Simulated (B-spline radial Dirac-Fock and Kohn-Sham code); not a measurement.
# Form factor and incoherent scattering function of Sg³⁷⁺

System: Sg³⁷⁺, [Xe] 4f14 5d1 (predicted ground configuration).

Calculated with a radial B-spline solver, using relativistic Hartree-Fock (Dirac-Fock) wave functions, averaged over the configuration. f₀ is the Fourier transform of the spherical electron density, S the Waller-Hartree incoherent function, and s = sin θ/λ.

| s (Å⁻¹) | f₀ | S |
| --- | --- | --- |
| 0 | 69.000 | 0.000 |
| 0.05 | 68.894 | 0.090 |
| 0.1 | 68.576 | 0.358 |
| 0.15 | 68.053 | 0.793 |
| 0.2 | 67.333 | 1.381 |
| 0.25 | 66.428 | 2.103 |
| 0.3 | 65.353 | 2.937 |
| 0.35 | 64.126 | 3.860 |
| 0.4 | 62.764 | 4.852 |
| 0.45 | 61.289 | 5.892 |
| 0.5 | 59.719 | 6.964 |
| 0.6 | 56.379 | 9.152 |
| 0.7 | 52.900 | 11.345 |
| 0.8 | 49.415 | 13.507 |
| 0.9 | 46.030 | 15.619 |
| 1 | 42.818 | 17.664 |
| 1.1 | 39.824 | 19.621 |
| 1.2 | 37.066 | 21.471 |
| 1.4 | 32.249 | 24.812 |
| 1.6 | 28.262 | 27.715 |
| 1.8 | 24.955 | 30.308 |
| 2 | 22.210 | 32.703 |
| 2.5 | 17.320 | 38.143 |
| 3 | 14.466 | 42.939 |
| 3.5 | 12.645 | 46.974 |
| 4 | 11.164 | 50.165 |
| 5 | 8.518 | 54.626 |
| 6 | 6.586 | 57.668 |

f₀ starts at the number of electrons, 69, and has fallen to half at s ≈ 1.31 Å⁻¹. The sum of ⟨r²⟩ over the electrons is 5.788 bohr².
